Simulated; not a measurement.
Ionisation ladder of americium, from Am44+ to Am65+. Each ion is in the ground configuration listed by NIST, and IE = E(next ion) - E(this ion). All-electron calculation, non-relativistic Kohn-Sham, LDA (Slater exchange, Perdew-Wang correlation), spin-unpolarised, spherical densities, point nucleus; relativity is left out, which matters for an element this heavy. Program: a radial shooting solver on a logarithmic mesh with Libxc functionals.

| species | configuration | E (hartree) | IE, Delta-SCF (eV) | IE, NIST (eV) | kind | error (eV) |
|---|---|---|---|---|---|---|
| Am44+ | [Kr] 4d10 4f5 | -26508.2490 | 2194.4 | 2160 | theory | +34.4 |
| Am45+ | [Kr] 4d10 4f4 | -26427.6080 | 2272.3 | 2240 | theory | +32.3 |
| Am46+ | [Kr] 4d10 4f3 | -26344.1019 | 2351.3 | 2320 | theory | +31.3 |
| Am47+ | [Kr] 4d10 4f2 | -26257.6947 | 2431.2 | 2410 | theory | +21.2 |
| Am48+ | [Kr] 4d10 4f1 | -26168.3506 | 2512.1 | 2480 | theory | +32.1 |
| Am49+ | [Kr] 4d10 | -26076.0341 | 2888.0 | 2874 | theory | +14.0 |
| Am50+ | [Kr] 4d9 | -25969.9032 | 2962.6 | 2946 | theory | +16.6 |
| Am51+ | [Kr] 4d8 | -25861.0307 | 3037.7 | 3021 | theory | +16.7 |
| Am52+ | [Kr] 4d7 | -25749.3959 | 3113.5 | 3101 | theory | +12.5 |
| Am53+ | [Kr] 4d6 | -25634.9786 | 3189.7 | 3178 | theory | +11.7 |
| Am54+ | [Kr] 4d5 | -25517.7587 | 3266.5 | 3251 | theory | +15.5 |
| Am55+ | [Kr] 4d4 | -25397.7163 | 3343.9 | 3402 | theory | -58.1 |
| Am56+ | [Kr] 4d3 | -25274.8321 | 3421.7 | 3479 | theory | -57.3 |
| Am57+ | [Kr] 4d2 | -25149.0869 | 3500.1 | 3563 | theory | -62.9 |
| Am58+ | [Kr] 4d1 | -25020.4621 | 3578.9 | 3641 | theory | -62.1 |
| Am59+ | [Kr] | -24888.9397 | 3874.7 | 3956 | theory | -81.3 |
| Am60+ | [Ar] 3d10 4s2 4p5 | -24746.5461 | 3950.5 | 4033 | theory | -82.5 |
| Am61+ | [Ar] 3d10 4s2 4p4 | -24601.3675 | 4026.5 | 4115 | theory | -88.5 |
| Am62+ | [Ar] 3d10 4s2 4p3 | -24453.3957 | 4102.7 | 4191 | theory | -88.3 |
| Am63+ | [Ar] 3d10 4s2 4p2 | -24302.6253 | 4178.9 | 4642 | theory | -463.1 |
| Am64+ | [Ar] 3d10 4s2 4p1 | -24149.0543 | 4255.0 | 4733 | theory | -478.0 |
| Am65+ | [Ar] 3d10 4s2 | -23992.6871 | 4449.1 | 4960 | theory | -510.9 |

Reference values: NIST Atomic Spectra Database (exp. = measured, semi-emp. = semi-empirical, theory = theoretical value adopted there). The ionisation energy per charge of the ion left behind rises most, in proportion, at Am49+ ([Kr] 4d10), from 51.267 to 57.759 eV. Relativity is left out here, which matters for elements this heavy. Spin polarisation and multiplet splitting are left out, so open shells lie too high by an amount that depends on their filling.

Beside tabulated values, note that spin-unpolarised runs miss the spin-polarisation part of the exchange energy of open shells.

Time and hardware: 23 timed runs behind this needed 0.05 to 0.08 s of wall time each (median 0.07 s), on one thread (processor not recorded).
